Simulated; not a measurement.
# Nudged elastic band run: BClFH5Si

input.yaml

```yaml
crystal:
  periodic: [false, false, false]
  atoms:
    - { symbol: B, position_ang: [0.056063, 1.10531, -0.488486] }
    - { symbol: H, position_ang: [-0.66713, 1.813281, 0.132279] }
    - { symbol: Cl, position_ang: [1.359599, 1.779936, -1.453448] }
    - { symbol: F, position_ang: [-0.110769, -0.202593, -0.461736] }
    - { symbol: Si, position_ang: [0.444194, -3.003946, 1.43735] }
    - { symbol: H, position_ang: [-0.8487, -3.179288, 0.728341] }
    - { symbol: H, position_ang: [1.543149, -2.859718, 0.449222] }
    - { symbol: H, position_ang: [0.702923, -4.192692, 2.291596] }
    - { symbol: H, position_ang: [0.382171, -1.792091, 2.294685] }
basis:
  gaussian: { orbitals: "6-31G*" }
hamiltonian:
  xc: b3lyp
neb:
  order_check: false
  images: 7
  f_tol: 0.05
  max_iterations: 60
  final_atoms:
    - { symbol: B, position_ang: [-0.01757815, -0.85679242, -0.74334818] }
    - { symbol: H, position_ang: [0.36387646, 1.29929371, 2.87267325] }
    - { symbol: Cl, position_ang: [1.17353853, 0.14141551, -1.59710991] }
    - { symbol: F, position_ang: [-1.28239592, -0.49175629, -0.84702465] }
    - { symbol: Si, position_ang: [0.52153776, -2.51552923, 0.30447546] }
    - { symbol: H, position_ang: [0.52060967, -3.67807939, -0.62767867] }
    - { symbol: H, position_ang: [1.88518587, -2.36811814, 0.87510776] }
    - { symbol: H, position_ang: [-0.44953131, -2.79005349, 1.39750229] }
    - { symbol: H, position_ang: [0.14625709, 0.72781873, 3.29520565] }
  initial_path:
    images:
      - { positions_ang: [[0.056063, 1.10531, -0.488486], [-0.66713, 1.813281, 0.132279], [1.359599, 1.779936, -1.453448], [-0.110769, -0.202593, -0.461736], [0.444194, -3.003946, 1.43735], [-0.8487, -3.179288, 0.728341], [1.543149, -2.859718, 0.449222], [0.702923, -4.192692, 2.291596], [0.382171, -1.792091, 2.294685]] }
      - { positions_ang: [[0.04157349, 0.83372954, -0.3554282], [-0.49594815, 1.35175052, 0.49489659], [1.4189467, 1.34597228, -1.31665159], [-0.37138847, -0.14054349, -0.49660274], [0.45097786, -2.77486413, 1.24720409], [-0.75037575, -3.13724192, 0.55343005], [1.61710853, -2.74932725, 0.4085862], [0.61172171, -3.69517338, 2.25022684], [0.33888408, -1.56610318, 2.14414177]] }
      - { positions_ang: [[0.02708399, 0.56214909, -0.22237041], [-0.32476631, 0.89022004, 0.85751417], [1.47829439, 0.91200857, -1.17985518], [-0.63200793, -0.07849399, -0.53146947], [0.45776173, -2.54578225, 1.05705818], [-0.65205151, -3.09519584, 0.37851909], [1.69106806, -2.6389365, 0.3679504], [0.52052041, -3.19765476, 2.20885769], [0.29559716, -1.34011536, 1.99359853]] }
      - { positions_ang: [[0.01259448, 0.29056863, -0.08931261], [-0.15358446, 0.42868956, 1.22013176], [1.53764209, 0.47804485, -1.04305878], [-0.8926274, -0.01644448, -0.56633621], [0.46454559, -2.31670038, 0.86691226], [-0.55372726, -3.05314976, 0.20360814], [1.76502759, -2.52854575, 0.32731461], [0.42931912, -2.70013613, 2.16748853], [0.25231025, -1.11412754, 1.8430553]] }
      - { positions_ang: [[-0.00189502, 0.01898818, 0.04374519], [0.01759739, -0.03284091, 1.58274934], [1.59698979, 0.04408113, -0.90626237], [-1.15324686, 0.04560502, -0.60120294], [0.47132946, -2.0876185, 0.67676635], [-0.45540302, -3.01110369, 0.02869718], [1.83898712, -2.418155, 0.28667881], [0.33811782, -2.20261751, 2.12611937], [0.20902333, -0.88813972, 1.69251207]] }
      - { positions_ang: [[-0.00581581, -0.19995697, -0.15302815], [0.10416716, 0.30019274, 1.90523032], [1.49112697, 0.06841473, -1.07897425], [-1.18553413, -0.0887353, -0.66265837], [0.48388153, -2.19459618, 0.58369363], [-0.21139985, -3.17784761, -0.13539678], [1.85053681, -2.40564579, 0.43378605], [0.14120554, -2.34947651, 1.9439651], [0.19333177, -0.48415011, 2.09318546]] }
      - { positions_ang: [[-0.00973659, -0.41890212, -0.3498015], [0.19073692, 0.6332264, 2.2277113], [1.38526416, 0.09274832, -1.25168614], [-1.21782139, -0.22307563, -0.7241138], [0.49643361, -2.30157386, 0.49062091], [0.03260333, -3.34459154, -0.29949075], [1.8620865, -2.39313657, 0.58089328], [-0.05570674, -2.4963355, 1.76181083], [0.17764021, -0.08016049, 2.49385886]] }
      - { positions_ang: [[-0.01365737, -0.63784727, -0.54657484], [0.27730669, 0.96626006, 2.55019227], [1.27940134, 0.11708192, -1.42439802], [-1.25010866, -0.35741596, -0.78556923], [0.50898569, -2.40855155, 0.39754819], [0.2766065, -3.51133546, -0.46358471], [1.87363618, -2.38062736, 0.72800052], [-0.25261902, -2.6431945, 1.57965656], [0.16194865, 0.32382912, 2.89453225]] }
      - { positions_ang: [[-0.01757815, -0.85679242, -0.74334818], [0.36387646, 1.29929371, 2.87267325], [1.17353853, 0.14141551, -1.59710991], [-1.28239592, -0.49175629, -0.84702465], [0.52153776, -2.51552923, 0.30447546], [0.52060967, -3.67807939, -0.62767867], [1.88518587, -2.36811814, 0.87510776], [-0.44953131, -2.79005349, 1.39750229], [0.14625709, 0.72781873, 3.29520565]] }
```

Run as:

```bash
$ dft run input.yaml --threads 1 --pin off --max-ram 2048MiB --backend cpu --events-out ev --progress --plain --runs-dir out
```

Output, in part (warnings, iteration lines, the closing report on the highest movable image, with atoms numbered from 0):

```
NEB end point (image 0): max|allowed force component| = 8.101e-3 eV/Å (the criterion of neb.relax_end_points is 1.000e-2)
NEB end point (image 8): max|allowed force component| = 1.193e-2 eV/Å (the criterion of neb.relax_end_points is 1.000e-2)
NEB iter   1: max|band force component| = 3.594e1 eV/Å  barrier→ = 7.8212 eV  barrier← = 7.2555 eV  Δτ_max = 0.2000 Å  (215 SCF iters)
NEB iter   2: max|band force component| = 8.162e0 eV/Å  barrier→ = 3.9629 eV  barrier← = 3.3973 eV  Δτ_max = 0.2000 Å  (221 SCF iters)
NEB iter   3: max|band force component| = 4.581e0 eV/Å  barrier→ = 2.6906 eV  barrier← = 2.1249 eV  Δτ_max = 0.2000 Å  (210 SCF iters)
NEB iter   4: max|band force component| = 3.371e0 eV/Å  barrier→ = 2.2514 eV  barrier← = 1.6857 eV  Δτ_max = 0.1026 Å  (210 SCF iters)
NEB iter   5: max|band force component| = 1.693e0 eV/Å  barrier→ = 1.9362 eV  barrier← = 1.3705 eV  Δτ_max = 0.1006 Å  (192 SCF iters)
NEB iter   6: max|band force component| = 9.874e-1 eV/Å  barrier→ = 2.0060 eV  barrier← = 1.4403 eV  Δτ_max = 0.1003 Å  (190 SCF iters)
NEB iter   7: max|band force component| = 2.243e0 eV/Å  barrier→ = 2.1602 eV  barrier← = 1.5946 eV  Δτ_max = 0.0504 Å  (186 SCF iters)
NEB iter   8: max|band force component| = 8.552e-1 eV/Å  barrier→ = 2.1796 eV  barrier← = 1.6139 eV  Δτ_max = 0.0998 Å  (183 SCF iters)
NEB iter   9: max|band force component| = 6.364e-1 eV/Å  barrier→ = 2.1094 eV  barrier← = 1.5438 eV  Δτ_max = 0.1007 Å  (183 SCF iters)
NEB iter  10: max|band force component| = 1.254e0 eV/Å  barrier→ = 2.1312 eV  barrier← = 1.5655 eV  Δτ_max = 0.0505 Å  (189 SCF iters)
NEB iter  11: max|band force component| = 5.359e-1 eV/Å  barrier→ = 2.1639 eV  barrier← = 1.5982 eV  Δτ_max = 0.0659 Å  (173 SCF iters)
NEB iter  12: max|band force component| = 6.765e-1 eV/Å  barrier→ = 2.1799 eV  barrier← = 1.6143 eV  CI = image 4  Δτ_max = 0.0984 Å  (186 SCF iters)
NEB iter  13: max|band force component| = 3.353e-1 eV/Å  barrier→ = 2.1539 eV  barrier← = 1.5883 eV  CI = image 4  Δτ_max = 0.1008 Å  (189 SCF iters)
NEB iter  14: max|band force component| = 7.229e-1 eV/Å  barrier→ = 2.1422 eV  barrier← = 1.5765 eV  CI = image 4  Δτ_max = 0.0500 Å  (177 SCF iters)
NEB iter  15: max|band force component| = 1.891e-1 eV/Å  barrier→ = 2.1394 eV  barrier← = 1.5737 eV  CI = image 4  Δτ_max = 0.0989 Å  (168 SCF iters)
NEB iter  16: max|band force component| = 1.301e0 eV/Å  barrier→ = 2.1382 eV  barrier← = 1.5725 eV  CI = image 4  Δτ_max = 0.0505 Å  (168 SCF iters)
NEB iter  17: max|band force component| = 5.195e-1 eV/Å  barrier→ = 2.1376 eV  barrier← = 1.5719 eV  CI = image 4  Δτ_max = 0.0999 Å  (165 SCF iters)
NEB iter  18: max|band force component| = 6.957e-1 eV/Å  barrier→ = 2.1375 eV  barrier← = 1.5718 eV  CI = image 4  Δτ_max = 0.0504 Å  (167 SCF iters)
NEB iter  19: max|band force component| = 4.164e-1 eV/Å  barrier→ = 2.1375 eV  barrier← = 1.5718 eV  CI = image 4  Δτ_max = 0.0497 Å  (167 SCF iters)
NEB iter  20: max|band force component| = 8.267e-1 eV/Å  barrier→ = 2.1374 eV  barrier← = 1.5718 eV  CI = image 4  Δτ_max = 0.0244 Å  (161 SCF iters)
NEB iter  21: max|band force component| = 2.397e-1 eV/Å  barrier→ = 2.1374 eV  barrier← = 1.5717 eV  CI = image 4  Δτ_max = 0.0190 Å  (155 SCF iters)
NEB iter  22: max|band force component| = 9.034e-2 eV/Å  barrier→ = 2.1374 eV  barrier← = 1.5717 eV  CI = image 4  Δτ_max = 0.0206 Å  (155 SCF iters)
NEB iter  23: max|band force component| = 6.925e-2 eV/Å  barrier→ = 2.1374 eV  barrier← = 1.5717 eV  CI = image 4  Δτ_max = 0.0282 Å  (154 SCF iters)
NEB iter  24: max|band force component| = 8.954e-2 eV/Å  barrier→ = 2.1373 eV  barrier← = 1.5716 eV  CI = image 4  Δτ_max = 0.0141 Å  (162 SCF iters)
NEB iter  25: max|band force component| = 1.259e-1 eV/Å  barrier→ = 2.1372 eV  barrier← = 1.5715 eV  CI = image 4  Δτ_max = 0.0071 Å  (168 SCF iters)
NEB iter  26: max|band force component| = 1.177e-1 eV/Å  barrier→ = 2.1371 eV  barrier← = 1.5714 eV  CI = image 4  Δτ_max = 0.0035 Å  (156 SCF iters)
NEB iter  27: max|band force component| = 4.276e-2 eV/Å  barrier→ = 2.1370 eV  barrier← = 1.5714 eV  CI = image 4  Δτ_max = 0.0000 Å  (316 SCF iters)
Total energy: -23874.96210768 eV, -877.3886744267 hartree
Atom 0 at     0.093875    -0.218575     0.169228 Å, force    -0.003768     0.006159    -0.006959 eV/Å
Atom 1 at     0.000975     0.526778     1.263763 Å, force     0.003800     0.000547     0.000500 eV/Å
Atom 2 at     1.572270     0.458786    -0.654782 Å, force    -0.005274    -0.003649     0.001366 eV/Å
Atom 3 at    -1.108492    -0.178685    -0.471394 Å, force    -0.000351    -0.000063     0.003596 eV/Å
Atom 4 at     0.492895    -2.303369     0.740995 Å, force    -0.001041    -0.002367    -0.000858 eV/Å
Atom 5 at    -0.595146    -3.055470     0.068801 Å, force     0.003038     0.000803    -0.002741 eV/Å
Atom 6 at     1.829222    -2.663112     0.212134 Å, force     0.003398     0.000055     0.003036 eV/Å
Atom 7 at     0.454309    -2.613725     2.200298 Å, force    -0.003940    -0.001075     0.001652 eV/Å
Atom 8 at     0.121592    -0.484430     1.400759 Å, force     0.004138    -0.000409     0.000408 eV/Å
Dipole moment:    -0.046548    -0.269043     0.515708 e Å
```

The forces met the threshold. Neighbouring images differ by up to 1.8 eV, so the band resolves the path poorly. A vibrational analysis at the climbing image gives 2 clearly imaginary modes (1115i, 119i cm⁻¹): a point of higher order, so a lower path passes nearby. The orbitals stay closed-shell, which can raise the energy where a bond breaks towards radicals; this wasn't checked here.

Final band (atoms are numbered from 1 in the order of the input):

```
image  path coordinate (Å)  energy (kcal/mol)  B1–H2 (Å)  Si5–H9 (Å)  B1–Si5 (Å)
    0                 0.00                0.0       1.19        1.49        4.55
    1                 1.14                0.3       1.19        1.49        4.14
    2                 2.28                1.1       1.19        1.49        3.80
    3                 3.42                7.3       1.19        1.50        3.06
    4                 4.56               49.3       1.33        1.97        2.20
    5                 5.78               17.7       2.44        2.82        2.04
    6                 7.00               13.2       3.33        3.82        2.03
    7                 8.21               13.1       3.74        4.12        2.03
    8                 9.43               13.0       4.23        4.43        2.03
```

Run time: 11 min on 1 thread of Arm Neoverse V1, on a shared host, peak memory 0.2 GiB.
